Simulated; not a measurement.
Correlation energies from several functionals, in hartree. Species: Mn [Ar] 3d5 4s2; Rf2+ [Rn] 5f14 7s2; Zn [Ar] 3d10 4s2; Pb3+ [Xe] 4f14 5d10 6s1. Method: non-relativistic Kohn-Sham, PBE, spin-polarised, spherical densities, point nucleus; computed with a radial shooting solver on a logarithmic mesh with Libxc functionals. Every spin shell is full or empty, so the densities are truly spherical. Functionals are evaluated on that one density, not self-consistently.

functional        Mn     Rf2+       Zn     Pb3+
PW92         -2.0527  -11.119  -2.6529  -8.4093
PBE          -1.0422  -6.6931  -1.4010  -4.9501
PBEsol       -1.2050  -7.4487  -1.6077  -5.5344
P86          -1.1917  -7.4936  -1.5954  -5.5539
PW91         -1.1376  -7.1599  -1.5212  -5.3119
AM05         -1.8799  -10.537  -2.4416  -7.9326
OP (B88)     -1.0370  -5.6234  -1.3753  -4.2827
TPSS         -1.0469  -6.6905  -1.4054  -4.9465
revTPSS      -1.0688  -6.7379  -1.4296  -4.9845
SCAN         -1.0584  -6.7678  -1.4250  -4.9670
r2SCAN       -1.0664  -6.7707  -1.4339  -4.9813
B95          -1.2340  -8.3982  -1.6757  -6.1610
Tao-Mo      -0.98264  -6.5757  -1.3362  -4.8420

Run times: 4 timed runs behind this took 0.38 to 0.76 s of wall time each, on one thread (processor not recorded).
